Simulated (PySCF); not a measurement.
Species: C4H6F3OP.
InChI=1S/C4H6F3OP/c5-4(6,7)9(8)2-1-3-9/h1-3H2

Method used: PySCF 2.14.0, density-fitted response routines, TDDFT B3LYP/def2-SVPD, vertical, gas phase, core orbitals frozen in the response. The structure is a single GFN2-xTB conformer in the gas phase; no vibrational or solvent corrections. Torsions of this conformer, `[O:1]=[P:2]1([C:3]([F:4])([F:5])[F:6])[CH2:7][CH2:8][CH2:9]1`: O1–P2–C3–F4 59°.

```csv
state,E (eV),ν̃ (cm⁻¹),f,symmetry,"main configurations (H = HOMO, L = LUMO)"
S1,7.04,56820,0.0040,A′,"H→L (52%), H→L+1 (43%)"
S2,7.10,57300,0.0063,A″,"H-1→L (55%), H-1→L+1 (40%)"
S3,7.33,59100,0.0022,A″,H→L+2 (90%)
S4,7.44,60010,0.0063,A′,"H→L+1 (47%), H→L (44%)"
S5,7.46,60190,0.030,A″,"H-1→L+1 (56%), H-1→L (37%)"
S6,7.73,62380,0.060,A′,H-1→L+2 (80%)
S7,7.87,63480,0.014,A″,H-1→L+3 (93%)
S8,7.98,64350,0.025,A′,H→L+3 (92%)
```

Triplets (Tamm–Dancoff): T1 6.73 eV, H→L (46%), H→L+1 (43%); T2 6.78 eV, H-1→L+1 (48%), H-1→L (42%); T3 6.95 eV, H-1→L+2 (86%).

The lowest singlet lies at 7.04 eV (176 nm, vacuum ultraviolet) and is very weak; its leading configuration is HOMO→LUMO (52%). The most intense listed level is S6 at 7.73 eV (160 nm, f = 0.060), 0.69 eV above S1. Löwdin shares by element: HOMO oxygen 50%, carbon 15% or more, phosphorus 13% (atoms not listed hold the other 22%); LUMO hydrogen 25% or more, carbon 15% or more, phosphorus 11% (atoms not listed hold the other 50%). Weighted by f, the mean energy of these states is 7.67 eV. The oscillator strengths of these states sum to 0.148; summed over the whole spectrum of an exact calculation they would give the number of electrons, 80 (Thomas–Reiche–Kuhn). The listed states span 0.93 eV, and the widest gap between neighbours is 0.27 eV (S5 to S6). No computed singlet lies in the visible range (380 to 750 nm); the lowest, at 176 nm, stands 3.78 eV above its violet end (3.26 eV). Symmetry labels in Cs follow from the direction of the transition dipole and are given only for states with f of 0.002 or more. Only the lowest 8 singlets were computed, as vertical energies without vibronic structure.

Run time: the TDDFT B3LYP/def2-SVPD run behind this (15 atoms in its input) took 2.1 min of wall time on one thread (processor not recorded).
